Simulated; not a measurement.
Spin states of aminoborane, started from a rough parent molecule geometry. Each multiplicity (1, 3) was relaxed separately, from its own r2SCANh/def2-TZVP geometry; that of the singlet:

```xyz
6

B     -0.6831     0.0294    -0.0036
N      0.7010    -0.0301     0.0036
H     -1.3055    -0.9900    -0.0305
H     -1.2159     1.0985     0.0169
H      1.2877     0.7852     0.0260
H      1.2158    -0.8928    -0.0124
```

Charge 0. Energies are electronic, without zero-point terms. Runs at multiplicity 5 are not shown (unconverged, doubtful or too high), so this orders the listed states alone. The multiplicity alone is fixed; the spatial state is the one that the search reached.

**Question.** Give the order of the spin states from frozen-core CCSD(T)/def2-TZVP (restricted for the singlet, unrestricted otherwise).

**Answer.** Singlet < triplet. The singlet lies lowest; the triplet follows 103.5 kcal/mol above it.

```csv
state,ΔE (kcal/mol),<S²> of the reference,point group,bonding,Hessian
singlet,0.0,0.00,C2v,same bonds,minimum
triplet,103.5,2.02,Cs,same bonds,minimum
```

- singlet: Bonds (Å): B1–N2 1.394, B1–H3 1.196, B1–H4 1.196, N2–H5 1.008, N2–H6 1.008; angles (°): N2–B1–H3 118.8, N2–B1–H4 118.8, H3–B1–H4 122.4, B1–N2–H5 123.1, B1–N2–H6 123.1, H5–N2–H6 113.7.
- triplet: Bond lengths (Å): B1–N2 1.450, B1–H3 1.243, B1–H4 1.243, N2–H5 1.018, N2–H6 1.013; angles (°): N2–B1–H3 112.5, N2–B1–H4 112.5, H3–B1–H4 97.0, B1–N2–H5 123.2, B1–N2–H6 123.9, H5–N2–H6 112.9.

triplet: The T1 diagnostic is 0.048, a warning sign for a single-reference method.
